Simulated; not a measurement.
A set of 12 reactions (redistribution), with CCSD(T)/CBS values in kJ/mol:

```json
{"reaction": "`[AlH2][B]1CC1` + `B[SiH2][SiH](C)Cl` → `C[SiH](Cl)[SiH2][AlH2]` + `BB1CC1`", "ΔE": "-83.0"}
{"reaction": "`[GeH3][Br]` + `[NH2][Ga]([Br])[Br]` → `[NH2][GeH3]` + `[Br][Ga]([Br])[Br]`", "ΔE": "8.2"}
{"reaction": "`CNB(N)O` + `[BH2][GeH2][CH3]` → `BB(N)O` + `C[NH][GeH2][CH3]`", "ΔE": "95.2"}
{"reaction": "`N[SiH2][CH2][GeH2][NH2]` + `F[SiH2]S[SiH3]` → `N[SiH2]S[SiH2]F` + `[NH2][GeH2][CH2][SiH3]`", "ΔE": "-3.5"}
{"reaction": "`[OH][SnH]([OH])[Br]` + `[AlH2]/[CH]=C/Cl` → `[OH][SnH2][Br]` + `O/[C]([AlH2])=C\\Cl`", "ΔE": "96.1"}
{"reaction": "`[NH2][In]([F])[SH]` + `N[SiH2]S[SiH2]F` → `[F][In]([F])[SH]` + `N[SiH2]S[SiH2]N`", "ΔE": "44.5"}
{"reaction": "`C#C[SiH](Cl)Cl` + `O[SiH2]/C=C/[SiH3]` → `O[SiH2][SiH](Cl)Cl` + `C#C/C=C\\[SiH3]`", "ΔE": "54.9"}
{"reaction": "`CC(=O)[SeH]` + `BC[SiH](C)F` → `C[Se]C(C)=O` + `BC[SiH2]F`", "ΔE": "54.1"}
{"reaction": "`N[CH2][GaH][OH]` + `CB(N)Cl` → `[NH2][GaH][OH]` + `CB(Cl)CN`", "ΔE": "49.6"}
{"reaction": "`N[SiH2][SiH2]N` + `[NH]=[V]([NH2])([Cl])[Cl]` → `N[SiH2][SiH2]Cl` + `[NH]=[V]([NH2])([NH2])[Cl]`", "ΔE": "16.8"}
{"reaction": "`B[CH2][Zn][AlH][SiH3]` + `C[Te]C` → `C[Te][AlH][SiH3]` + `B[CH2][Zn][CH3]`", "ΔE": "-117.5"}
{"reaction": "`B[NH][Al]([CH3])[CH3]` + `C=C[CH2][SnH3]` → `[CH3][Al]([CH3])[SnH3]` + `BNCC=C`", "ΔE": "88.0"}
```

Program: an electronic-structure code. Geometries: PBE0-D4/def2-TZVP. ΔE: electronic, gas phase. CBS: MP2 limit from def2 TZ/QZ plus the TZ coupled-cluster correction, frozen cores. This one scheme is used for every species. Double bonds are as drawn, so ΔE can hold a change between cis and trans. DFT in def2-TZVPP. B3LYP here is the variant with VWN-RPA as its local correlation; programs differ in this. Elements past krypton have def2 core potentials. For Br, Ga, Ge, In, Se, Sn, Te, V outer-core shells are correlated without core-valence functions, which leaves a few kJ/mol of doubt a bond. Scalar relativity is left out up to krypton. Each species was taken in one conformer, which may not be the lowest. Close contacts that the SMILES don't draw, and that count in the energies: Cl···B 2.25 Å in `B[SiH2][SiH](C)Cl`; Al···Cl 2.52 Å in `C[SiH](Cl)[SiH2][AlH2]`.

(1) Give the mean, mean absolute and largest difference (level minus CCSD(T)/CBS, kJ/mol) for: PBE-D4, r2SCAN-D4, B3LYP-D4, ωB97M-V, r2SCAN, PBE0, HF/def2-TZVPP, MP2/def2-TZVPP, HF/def2-QZVPP, MP2/def2-QZVPP, SCS-MP2/def2-QZVPP, HF/CBS(def2), MP2/CBS(def2), CCSD/CBS(def2). (Best estimate.)

The largest T1 diagnostic in the set is 0.031, for `[NH]=[V]([NH2])([NH2])[Cl]` (customary mark 0.02).

CCSD(T)/CBS is a level of theory with its own doubt, and the functionals carry their triple-zeta basis error, so these figures describe this set and don't rank the functionals.

Results:

(1) Computed: 
| level | mean | mean absolute | largest |
| --- | --- | --- | --- |
| PBE-D4 | -6.1 | 8.9 | -28.9 |
| r2SCAN-D4 | -3.1 | 5.7 | -13.5 |
| B3LYP-D4 | -2.6 | 5.4 | -13.3 |
| ωB97M-V | -0.6 | 3.0 | -11.8 |
| r2SCAN | -2.9 | 5.6 | -13.1 |
| PBE0 | -4.0 | 7.3 | -19.4 |
| HF/def2-TZVPP | 0.2 | 4.5 | 14.1 |
| MP2/def2-TZVPP | 2.6 | 6.1 | 26.9 |
| HF/def2-QZVPP | 0.4 | 4.4 | 14.1 |
| MP2/def2-QZVPP | 2.6 | 5.8 | 24.6 |
| SCS-MP2/def2-QZVPP | 2.5 | 4.8 | 20.7 |
| HF/CBS(def2) | 0.4 | 4.4 | 14.1 |
| MP2/CBS(def2) | 2.6 | 5.5 | 22.7 |
| CCSD/CBS(def2) | 0.5 | 1.3 | 3.0 |

Wall-clock times of runs on species here (4 to 15 atoms): PBE-D4/def2-TZVPP single point (47 runs), 0.75 to 7 s each on 2 to 4 threads, plus one NVIDIA H100 GPU for 3 of the runs; r2SCAN-D4/def2-TZVPP single point (47 runs), 1.6 to 13 s each on 2 to 4 threads, plus one NVIDIA H100 GPU for 3 of the runs; B97M-V/def2-TZVPP single point (29 runs), 2.7 to 23 s each on 2 to 4 threads, plus one NVIDIA H100 GPU for one of the runs; CCSD(T)/def2-QZVPP single point (3 runs), 13 to 19 s each on one NVIDIA H100 GPU, with 2 threads; PBE0-D4/def2-TZVP relaxation (47 runs), 4.6 s to 2 min each on 2 to 4 threads, plus one NVIDIA H100 GPU for 4 of the runs; CCSD(T)/def2-TZVPP single point (45 runs), 5.5 s to 9.3 min each on 2 to 4 threads, plus one NVIDIA H100 GPU for 6 of the runs. They ran on various AMD EPYC, Arm Neoverse and Intel Xeon processors (where recorded). Some hosts and some GPUs were shared, and the program was a development build.
